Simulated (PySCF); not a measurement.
CH$_{3}$Se$_{2}$, charge -1, singlet, geometry from GFN2-xTB of the parent state (a state made from the parent by changing its charge); CAMB3LYP/def2-SV(P) (PySCF).

Here is a job for PySCF.
```python
from pyscf import gto, scf, dft

mol = gto.M(
    atom='''
C    -2.115472   -0.418797    0.074881
Se   -0.554195    0.772414   -0.092372
Se    1.138492   -0.643262    0.069978
H    -2.072655   -0.923079    1.036731
H    -3.009808    0.192204    0.006492
H    -2.090800   -1.147513   -0.731129
''',
    basis='def2-sv(p)',
    charge=-1,
    spin=0,
    verbose=4,
)

mf = dft.RKS(mol)
mf.xc = 'camb3lyp'
mf.kernel()
mf.analyze()
```

What the program printed (banner, timings and long lists left out):

```
PySCF version 2.14.0

[INPUT] verbose = 4
[INPUT] num. atoms = 6
[INPUT] num. electrons = 78
[INPUT] charge = -1
[INPUT] spin (= nelec alpha-beta = 2S) = 0
[INPUT] symmetry False subgroup None
[INPUT] Mole.unit = angstrom
[INPUT] Symbol           X                Y                Z      unit          X                Y                Z       unit  Magmom
[INPUT]  1 C     -2.115472000000  -0.418797000000   0.074881000000 AA   -3.997662704186  -0.791411631789   0.141504581934 Bohr   0.0
[INPUT]  2 Se    -0.554195000000   0.772414000000  -0.092372000000 AA   -1.047276769603   1.459650914780  -0.174557781578 Bohr   0.0
[INPUT]  3 Se     1.138492000000  -0.643262000000   0.069978000000 AA    2.151438075008  -1.215589006340   0.132239254745 Bohr   0.0
[INPUT]  4 H     -2.072655000000  -0.923079000000   1.036731000000 AA   -3.916750300710  -1.744366501337   1.959137654846 Bohr   0.0
[INPUT]  5 H     -3.009808000000   0.192204000000   0.006492000000 AA   -5.687712807525   0.363212920046   0.012268102001 Bohr   0.0
[INPUT]  6 H     -2.090800000000  -1.147513000000  -0.731129000000 AA   -3.951039381241  -2.168485294378  -1.381633571727 Bohr   0.0

nuclear repulsion = 410.232589401843
number of shells = 36
number of NR pGTOs = 184
number of NR cGTOs = 84
basis = def2-sv(p)
ecp = {}

******** <class 'pyscf.dft.rks.RKS'> ********
method = RKS
initial guess = minao
damping factor = 0
level_shift factor = 0
DIIS = <class 'pyscf.scf.diis.CDIIS'>
diis_start_cycle = 1
diis_space = 8
diis_damp = 0
SCF conv_tol = 1e-09
SCF conv_tol_grad = None
SCF max_cycles = 50
direct_scf = True
direct_scf_tol = 1e-13
XC library pyscf.dft.libxc version 7.1.2
    S. Lehtola, C. Steigemann, M. J. T. Oliveira, and M. A. L. Marques,  SoftwareX 7, 1–5 (2018)
XC functionals = camb3lyp
    T. Yanai, D. P. Tew, and N. C. Handy,  Chem. Phys. Lett. 393, 51 (2004)
radial grids:
    Treutler-Ahlrichs [JCP 102, 346 (1995); DOI:10.1063/1.469408] (M4) radial grids

becke partition: Becke, JCP 88, 2547 (1988); DOI:10.1063/1.454033
pruning grids: <function nwchem_prune>
grids dens level: 3
symmetrized grids: False
atomic radii adjust function: <function treutler_atomic_radii_adjust>
small_rho_cutoff = 0
Set gradient conv threshold to 3.16228e-05
Initial guess from minao.
tot grids = 84392
init E= -4840.96033580035
  HOMO = -0.219573117523936  LUMO = -0.0507350143012006  gap/eV = 4.59432
cycle= 1 E= -4842.61242808367  delta_E= -1.65  |g|= 0.328  |ddm|= 2.64
  HOMO = 0.0567511582882423  LUMO = 0.240259459959629  gap/eV = 4.99352
cycle= 2 E= -4842.63933583927  delta_E= -0.0269  |g|= 0.249  |ddm|= 1.42
  HOMO = 0.000198023277506731  LUMO = 0.249177047964543  gap/eV = 6.77506
cycle= 3 E= -4842.65591002219  delta_E= -0.0166  |g|= 0.0715  |ddm|= 0.531
  HOMO = -0.00669346406748561  LUMO = 0.245638607373269  gap/eV = 6.86631
cycle= 4 E= -4842.65663615753  delta_E= -0.000726  |g|= 0.01  |ddm|= 0.0639
  HOMO = -0.00649752182357366  LUMO = 0.246648603880574  gap/eV = 6.88846
cycle= 5 E= -4842.65666600179  delta_E= -2.98e-05  |g|= 0.00538  |ddm|= 0.0235
  HOMO = -0.00687166808047701  LUMO = 0.246410497425259  gap/eV = 6.89216
cycle= 6 E= -4842.65667313866  delta_E= -7.14e-06  |g|= 0.00117  |ddm|= 0.00772
  HOMO = -0.00693685480896189  LUMO = 0.246481503845404  gap/eV = 6.89586
cycle= 7 E= -4842.65667360575  delta_E= -4.67e-07  |g|= 0.000381  |ddm|= 0.00259
  HOMO = -0.00690940446511057  LUMO = 0.246476482540918  gap/eV = 6.89498
cycle= 8 E= -4842.65667365938  delta_E= -5.36e-08  |g|= 0.000117  |ddm|= 0.001
  HOMO = -0.006916936466836  LUMO = 0.246471643271638  gap/eV = 6.89505
cycle= 9 E= -4842.65667366422  delta_E= -4.83e-09  |g|= 2.94e-05  |ddm|= 0.000336
  HOMO = -0.00691370605345876  LUMO = 0.246474551421168  gap/eV = 6.89505
cycle= 10 E= -4842.65667366472  delta_E= -5.07e-10  |g|= 4.4e-06  |ddm|= 0.000148
  HOMO = -0.00691378053600111  LUMO = 0.246474659881152  gap/eV = 6.89505
Extra cycle  E= -4842.65667366475  delta_E= -2.09e-11  |g|= 1.74e-06  |ddm|= 2.47e-05
converged SCF energy = -4842.65667366475
**** SCF Summaries ****
Total Energy =                       -4842.656673664745540
Nuclear Repulsion Energy =             410.232589401843484
One-electron Energy =                -7576.990357802452309
Two-electron Energy =                 2324.101094735863626
Two-electron Coulomb Energy =         2505.490474776955125
DFT Exchange-Correlation Energy =     -181.389380041091698
HOMO-LUMO gap [eV] =                     6.895050665196924
**** MO energy ****
MO #1   energy= -453.687982708366  occ= 2
MO #2   energy= -453.617473541554  occ= 2
MO #3   energy= -57.8988539649422  occ= 2
MO #4   energy= -57.8288149185223  occ= 2
MO #5   energy= -51.9690650026529  occ= 2
MO #6   energy= -51.9676878676249  occ= 2
MO #7   energy= -51.9650968345933  occ= 2
MO #8   energy= -51.8998556714425  occ= 2
MO #9   energy= -51.8961982853436  occ= 2
MO #10  energy= -51.8956412137522  occ= 2
MO #11  energy= -10.0950143334332  occ= 2
MO #12  energy= -7.67321072667046  occ= 2
MO #13  energy= -7.60186007875514  occ= 2
MO #14  energy= -5.62425353040942  occ= 2
MO #15  energy= -5.61944718383097  occ= 2
MO #16  energy= -5.60951738020107  occ= 2
MO #17  energy= -5.5564328930108   occ= 2
MO #18  energy= -5.54238935106949  occ= 2
MO #19  energy= -5.54042083115862  occ= 2
MO #20  energy= -1.97936880917916  occ= 2
MO #21  energy= -1.97878931410611  occ= 2
MO #22  energy= -1.97048546307317  occ= 2
MO #23  energy= -1.96666758047031  occ= 2
MO #24  energy= -1.96518224264227  occ= 2
MO #25  energy= -1.90911970046151  occ= 2
MO #26  energy= -1.90534506813609  occ= 2
MO #27  energy= -1.90377041148153  occ= 2
MO #28  energy= -1.89254943380607  occ= 2
MO #29  energy= -1.89249395553609  occ= 2
MO #30  energy= -0.649065022923772 occ= 2
MO #31  energy= -0.552562755065769 occ= 2
MO #32  energy= -0.422617751973482 occ= 2
MO #33  energy= -0.32470661717426  occ= 2
MO #34  energy= -0.320603510275018 occ= 2
MO #35  energy= -0.22081382393618  occ= 2
MO #36  energy= -0.148032244406423 occ= 2
MO #37  energy= -0.119166549207221 occ= 2
MO #38  energy= -0.043171540305182 occ= 2
MO #39  energy= -0.00691378053600111 occ= 2
MO #40  energy= 0.246474659881152  occ= 0
MO #41  energy= 0.265434356771562  occ= 0
MO #42  energy= 0.298008255596021  occ= 0
MO #43  energy= 0.319772648240315  occ= 0
MO #44  energy= 0.331927647040594  occ= 0
MO #45  energy= 0.51919203917716   occ= 0
MO #46  energy= 0.575936095746309  occ= 0
MO #47  energy= 0.60901182669022   occ= 0
 ** Mulliken pop on meta-lowdin orthogonal AOs  **
 ** Mulliken pop  **
 ** Mulliken atomic charges  **
charge of    0C =     -0.37273
charge of    1Se =     -0.08635
charge of    2Se =     -0.77208
charge of    3H =      0.08139
charge of    4H =      0.06838
charge of    5H =      0.08139

WARN: System has nonzero charge -1; the dipole moment is origin-dependent.
Location of origin: [0. 0. 0.]

Dipole moment(X, Y, Z, Debye): -2.69071,  0.82680, -0.07734
```
